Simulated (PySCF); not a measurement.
**Polarisability and C₆ of Rn (radon, neutral)**

[Rn], closed-shell 1S. Computed with PySCF 2.14 in aug-cc-pVDZ-PP with ECP60MDF, with scalar relativity through the core potential. Coupled (time-dependent) response in atomic units; α is the mean over directions. A double-zeta set is small for polarisabilities.

```
   method  mean α (bohr³)  C₆ (like pair)  S(−4)
      UHF           30.99           364.9  145.4
      PBE           33.42           400.0  184.9
     PBE0           32.44           385.8  167.3
CAM-B3LYP           31.85           374.6  163.5
  r2SCAN0           31.97           386.9  152.1
```

S(−4) is the Cauchy moment in α(ω) = α(0) + S(−4) ω² + …

Reference α: 35 ± 2 bohr³ (recommended; Schwerdtfeger and Nagle, table of static dipole polarizabilities (2023 update)). Published C₆: 408.0 (Gould and Bucko (2016)).

α(iu) at CAM-B3LYP:

| u (hartree) | α(iu) (bohr³) |
| --- | --- |
| 0 | 31.85 |
| 0.0500 | 31.45 |
| 0.100 | 30.33 |
| 0.200 | 26.75 |
| 0.300 | 22.65 |
| 0.500 | 15.64 |
| 0.750 | 10.04 |
| 1.00 | 6.801 |
| 1.50 | 3.620 |
| 2.00 | 2.216 |
| 3.00 | 1.065 |
| 5.00 | 0.4055 |

A single London oscillator, α(iu) = α/(1 + u²/ω²), gives C₆ = (3/4) ω α². Matching the computed C₆ needs ω = 4 × 374.6 / (3 × 31.85²) = 0.492 hartree.

Energies and moments cover only the electrons outside the core potential. Spin-orbit coupling, which splits the p, d and f shells strongly at this Z, is absent.
